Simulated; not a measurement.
A set of 12 reactions (group exchange), with CCSD(T)/CBS values in kJ/mol:

| reaction | ΔE |
| --- | --- |
| `CC(C)N[SiH3]` + `C1O[SiH2][SiH2]1` → `[SiH3][SiH]1OC[SiH2]1` + `CC(C)N` | 39.5 |
| `FC[SiH](F)[SiH3]` + `[AlH3]` → `F[SiH]([SiH3])[CH2][AlH2]` + H–F | -150.1 |
| `B[CH2][Zn][NH2]` + `BC` → `BCCB` + `[NH2][ZnH]` | 76.0 |
| `[SiH3]CCCCl` + `NC=O` → `NC(=O)CCl` + `CC[SiH3]` | -13.1 |
| `O[CH](O)[GaH2]` + `[CH3][Al]([Cl])[Br]` → `[CH3][Al]([GaH2])[Br]` + `OC(O)Cl` | 152.2 |
| `CBO[SiH2]C` + `CC(=N)Cl` → `BO[SiH2]C` + `C/N=C(/C)Cl` | 72.1 |
| `FC[SiH](F)[SiH3]` + `CCSCS` → `[SiH3]CSCS` + `C[SiH](F)CF` | -52.1 |
| `CBO[SiH2]C` + `FC/C=C/[SiH3]` → `CBO[SiH2][SiH3]` + `C/C=C/CF` | 50.6 |
| `BCCCO` + `CO[SiH3]` → `BO[SiH3]` + `CCCCO` | -196.1 |
| `BC(O)CO` + `[GaH3]` → `B[CH]([GaH2])CO` + H₂O | -161.0 |
| `C[Te][SiH2]N` + SiH₄ → `C[Te][SiH2][SiH3]` + NH₃ | 41.6 |
| `FC(F)C(F)(F)C(F)C(F)(F)F` + `FCC(F)F` → `FC(F)[C@H](F)[C@@H](F)C(F)(F)F` + `FC(F)C(F)F` | -17.6 |

Computed with an electronic-structure code on PBE0-D4/def2-TZVP structures; ΔE is electronic, products minus reactants. CCSD(T)/CBS is the MP2 limit (def2-TZVPP, def2-QZVPP) plus CCSD(T) − MP2 in def2-TZVPP, frozen cores. This one scheme is used for every species. Double bonds are as drawn, so ΔE can hold a change between cis and trans. Functionals use def2-TZVPP. def2 core potentials past Kr. For Br, Ga, Te outer-core shells are correlated without core-valence functions, which leaves a few kJ/mol of doubt a bond. Scalar relativity is left out up to krypton. One conformer a species, not always the lowest. Close contacts that the SMILES don't draw, and that count in the energies: O···B 1.68 Å in `BC(O)CO`; O···Ga 2.13 Å in `B[CH]([GaH2])CO`.

Question: Give the mean, mean absolute and largest difference (level minus CCSD(T)/CBS, kJ/mol) for: r2SCAN-D4, PBE0-D4, ωB97X-V, ωB97M-V, PBE, r2SCAN, HF/def2-TZVPP, SCS-MP2/def2-TZVPP, CCSD(T)/def2-TZVPP, HF/def2-QZVPP, MP2/def2-QZVPP, SCS-MP2/def2-QZVPP, HF/CBS(def2), CCSD/CBS(def2). (Estimate.)

Answer: the program gave:
| level | mean | mean absolute | largest |
| --- | --- | --- | --- |
| r2SCAN-D4 | 0.0 | 5.5 | 16.0 |
| PBE0-D4 | -2.9 | 8.5 | 16.5 |
| ωB97X-V | 3.7 | 6.6 | 25.4 |
| ωB97M-V | 3.1 | 6.0 | 18.9 |
| PBE | -2.0 | 12.7 | 28.6 |
| r2SCAN | 0.4 | 5.7 | 17.5 |
| HF/def2-TZVPP | 12.8 | 14.2 | 57.2 |
| SCS-MP2/def2-TZVPP | 3.5 | 5.4 | 11.5 |
| CCSD(T)/def2-TZVPP | 0.9 | 1.8 | 6.3 |
| HF/def2-QZVPP | 13.0 | 14.3 | 56.8 |
| MP2/def2-QZVPP | -0.5 | 6.1 | -11.8 |
| SCS-MP2/def2-QZVPP | 3.2 | 5.2 | 10.7 |
| HF/CBS(def2) | 13.0 | 14.4 | 56.8 |
| CCSD/CBS(def2) | 1.9 | 2.1 | 6.7 |

The largest T1 diagnostic in the set is 0.016, for `[NH2][ZnH]` (customary mark 0.02).

CCSD(T)/CBS is a level of theory with its own doubt, and the functionals carry their triple-zeta basis error, so these figures describe this set and don't rank the functionals.

Wall times of runs on species here (2 to 16 atoms): PBE0-D4/def2-TZVPP single point (46 runs), 0.15 to 8.5 s each on 2 to 5 threads, plus one NVIDIA H100 GPU for 3 of the runs; wB97X-V/def2-TZVPP single point (46 runs), 0.4 to 15 s each on 2 to 5 threads, plus one NVIDIA H100 GPU for 3 of the runs; MP2/def2-QZVPP single point (36 runs), 4.2 to 52 s each on 2 to 5 threads, plus one NVIDIA H100 GPU for 4 of the runs; PBE0-D4/def2-TZVP vibrational analysis (40 runs), 0.8 s to 5.1 min each on 2 to 5 threads, plus one NVIDIA H100 GPU for 3 of the runs. They ran on various AMD EPYC, Arm Neoverse and Intel Xeon processors (where recorded). Some hosts and some GPUs were shared, so the times are rough. The program was a development build.
